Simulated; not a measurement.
Results of a calculation; reference values are marked as such.
Fr3+, 84 electrons, occupied as [Hg] 6p4. Code: a radial shooting solver on a logarithmic mesh with Libxc functionals. Model: Dirac Kohn-Sham, XLYP, spin-unpolarised, spherical densities, finite nucleus; open shells fill j = l - 1/2 first; Fermi nuclear charge, rms radius 5.6951 fm.

X-ray form factor f0, the Fourier transform of the density (f0(0) = 84):

sin(theta)/lambda (1/angstrom)  f0 (electrons)
0.05                                    83.103
0.1                                     80.626
0.15                                    77.089
0.2                                     73.073
0.25                                    69.018
0.3                                     65.159
0.4                                     58.269
0.5                                     52.366
0.6                                     47.267
0.8                                     39.092
1                                       32.895
1.25                                    26.822
1.5                                     22.137
2                                       16.399

Time and hardware: the run behind this took 0.18 s of wall time on one thread of Arm Neoverse V2. The host was shared with other jobs.
